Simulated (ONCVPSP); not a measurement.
## Varying the ONCV potential for berkelium (Bk)

Base potential:

ONCVPSP 4.0.1 input, shortened (lines: element, Z, core and valence counts, functional; n l f; lmax; l rc ep ncon nbas qcut; lloc lpopt rc5 dvloc0; l nproj debl; icmod fcfact rcfact), PBE, scalar-relativistic:

```
  Bk 97.00   13    5        4      upf
    1    0    2.00
    2    0    2.00
    2    1    6.00
    3    0    2.00
    3    1    6.00
    3    2   10.00
    4    0    2.00
    4    1    6.00
    4    2   10.00
    4    3   14.00
    5    0    2.00
    5    1    6.00
    5    2   10.00
    5    3    9.00
    6    0    2.00
    6    1    6.00
    6    2    0.50
    7    0    1.50
    3
    0    2.30    0.00    3    7    6.00
    1    2.35    0.00    5   10    4.70
    2    3.20    0.00    5   10    3.40
    3    1.50    0.00    5   10   11.20
    4    3    1.15    3.00
    0    2    4.00
    1    2    2.30
    2    2    1.10
    3    2    3.40
    0    0.00    0.00
```

All-electron outer shells of the reference configuration (PBE, scalar-relativistic, ld1.x):

```json
{"shell": "5d", "level (eV)": "-121.25", "outermost node (bohr)": "0.39", "outermost maximum (bohr)": "0.71"}
{"shell": "6s", "level (eV)": "-54.29", "outermost node (bohr)": "0.70", "outermost maximum (bohr)": "1.21"}
{"shell": "6p", "level (eV)": "-23.59", "outermost node (bohr)": "0.80", "outermost maximum (bohr)": "1.47"}
{"shell": "7s", "level (eV)": "-3.92", "outermost node (bohr)": "1.59", "outermost maximum (bohr)": "3.32"}
{"shell": "5f", "level (eV)": "-3.43", "outermost node (bohr)": "0.39", "outermost maximum (bohr)": "0.89"}
{"shell": "6d", "level (eV)": "-0.87", "outermost node (bohr)": "0.96", "outermost maximum (bohr)": "2.46"}
```

Cutoffs, loose and tight: the cutoffs (Ha) at which the residual kinetic energy of the hardest occupied pseudo-wave falls to 1 and 0.1 mHa per electron. They do not see the model core or the augmentation charge, which bear on the density cutoff. Test errors are all-electron minus pseudo excitation energies from the reference, over the configurations 5f9 6s2 6p6 6d0 7s2; 5f9 6s2 6p6 6d0 7s1; 5f9 6s2 6p6 6d0 7s0; 5f9 6s2 6p6 6d0 7s1.5. A dash means not determined; rows that change the core or the reference have their own tests. The largest error is taken over the tests solved by every variant that gives reliable tests at all: 5f9 6s2 6p6 6d0 7s1; 5f9 6s2 6p6 6d0 7s1.5; 5f9 6s2 6p6 6d0 7s2.

A true bound ghost makes a file unfit for plane-wave use even where its test errors are small: the radial tests pick states by their node count and pass the ghost by.

```csv
change,outcome,"cutoff, loose","cutoff, tight",bound ghosts,GHOST(+) flags above zero,largest test error (meV)
base,generated,53 Ha,58 Ha,s,"p, d",-3.5
"local potential polynomial inside 1.15 bohr (lpopt 3, dvloc0 -0.5 Ha)",generated,53 Ha,58 Ha,s,"p, d",-3.7
f: debl 1.25,generated,53 Ha,58 Ha,s,"p, d",-3.5
d: nbas 9,generated,53 Ha,58 Ha,s,"p, d",-3.6
f: qcut 11.9,generated,56 Ha,62 Ha,s,"p, d",-3.5
```

What comes out with this change to the base: reference 5f8.5 6s2 6p6 6d0.5 7s2?

outcome: generated; cutoff, loose: 53 Ha; cutoff, tight: 59 Ha; bound ghosts: s; GHOST(+) flags above zero: p; largest test error (meV): -34 over the solved tests; 2 of 4 tests not solved or not reliable.

Cost: 6 timed runs behind this needed 6.6 to 7 s of wall time each (median 7 s), on one thread (processor not recorded).
